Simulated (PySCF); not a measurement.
tungsten atom (W), quintet (core potentials on W); HF/def2-SVP in PySCF.

Starting point, a job that works:

PySCF was given this input:
```python
from pyscf import gto, scf

mol = gto.Mole()
mol.atom = '''
    W     0.000000    0.000000    0.000000
'''
mol.basis = 'def2-svp'
mol.ecp = {'W': 'def2-svp'}
mol.charge = 0
mol.spin = 4
mol.verbose = 4
mol.build()

mf = scf.UHF(mol)
mf.kernel()
mf.analyze()
```

It converges to -66.15011 Eh, which is a higher-lying UHF solution, not the lowest one.

Edit:
```diff
-mf = scf.UHF(mol)
+mf = scf.RHF(mol)
 mf.kernel()
```

Task: Predict the outcome of the edited job.

Result: A restricted method was typed for an open shell. The run ends without an error, but with the result of another method (restricted open-shell): -66.21671 Eh against -66.15011 Eh for the UHF input (-41.79 kcal/mol). The lowest UHF energy can never lie above the ROHF one, so this difference shows that the UHF run settled on a higher state; it is not a gain from the restriction. Signs: <S^2> 6.00 in place of 6.01.

Edit:
```diff
 mol.atom = '''
-    W     0.000000    0.000000    0.000000
+W     0.00000000    0.00000000    0.00000000
+W     0.00000000    0.00000000    0.00000000
 '''
```

Task: What happens when this is run?

Result: The line of atom 1 was pasted twice. The program stops before any SCF cycle: `RuntimeError: Ill geometry`.

Edit:
```diff
 mol.ecp = {'W': 'def2-svp'}
-mol.charge = 0
+mol.charge = 1
 mol.spin = 4
```

Task: What happens when this is run?

Result: The charge was typed as 1. The program stops before any SCF cycle: `RuntimeError: Electron number 13 and spin 4 are not consistent`.
